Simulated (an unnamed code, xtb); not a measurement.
**C5H4BNS: 6 structures ranked**

6 gas-phase structures of C5H4BNS, from a drawn sample of its isomers (lower ones may exist). Each was relaxed with GFN2-xTB:

A. `Bc1cnc(C#C)s1`, a singlet
B. `Bc1scnc1C#C`, a singlet
C. `Bc1nc(C#C)cs1`, a singlet
D. `Bc1csc(C#C)n1`, a singlet
E. `Bc1ncsc1C#C`, a singlet
F. `Bc1ncc(C#C)s1`, a singlet

Question: Estimate their order in r2SCAN-D4/def2-SVP energy at these geometries, lowest first.

Answer: Calculated order at r2SCAN-D4/def2-SVP: A (0.0), B (1.0), F (2.1), C (4.5), E (4.8), D (5.9) kcal/mol. Less than 1 kcal/mol parts A and B; C and E, so the order within those pairs means little.

Energies above the lowest of each column, in kcal/mol; the last columns are at PBE0-D3(BJ)/def2-SVP geometries:

| structure | GFN2-xTB | HF/STO-3G | r2SCAN-D4/def2-SVP | PBE0-D3(BJ)/def2-SVP | CCSD(T)/def2-SVP + ΔMP2/def2-TZVPP |
| --- | --- | --- | --- | --- | --- |
| A | 0.0 | 0.5 | 0.0 | 0.0 | 0.0 |
| B | 0.8 | 0.0 | 1.0 | 0.7 | 0.1 |
| F | 1.1 | 3.1 | 2.1 | 2.3 | 2.6 |
| C | 3.0 | 4.0 | 4.5 | 4.3 | 3.3 |
| E | 1.8 | 1.6 | 4.8 | 4.6 | 4.6 |
| D | 2.8 | 3.2 | 5.9 | 5.6 | 5.0 |

CCSD(T)/def2-SVP + ΔMP2/def2-TZVPP has A and B within 1 kcal/mol of each other at the bottom, and every level picks one of them. Flexible structures stand in one conformer each, not always the lowest. ΔMP2 is the change of the MP2 energy from the smaller to the larger basis.

Over these structures GFN2-xTB departs from r2SCAN-D4/def2-SVP by 1.1 kcal/mol on average once a common shift is removed. The r2SCAN-D4/def2-SVP energy: about 6.5 s on a shared host (unnamed code).

Hardware for the timed runs behind this: 2 threads of AMD EPYC (Zen 3). The machines were shared with other jobs.
